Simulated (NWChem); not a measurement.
```json
[
 {"": "A", "SMILES": "Oc1ccoc1", "formula": "C4H4O2", "geometry optimised at": "PBE0/def2-SVP"},
 {"": "B", "SMILES": "[Si](O)Br", "formula": "SiHOBr, singlet", "geometry optimised at": "PBE-D3(BJ)/def2-SVP"},
 {"": "C", "SMILES": "O=CO[Si@@H](F)Cl", "formula": "CH2ClFO2Si", "geometry optimised at": "PBE0/def2-SVP"},
 {"": "D", "SMILES": "O[B]([GeH3])O", "formula": "BGeH5O2", "geometry optimised at": "PBE0/def2-SVP"}
]
```

**Question.** Rank by dipole moment, lowest first, as NWChem gives it at Hartree-Fock/STO-3G. Flexible species stand in one conformer each, which need not be the lowest.

**Answer.** D (1.36 D), A (1.77 D), C (2.48 D), B (3.97 D)
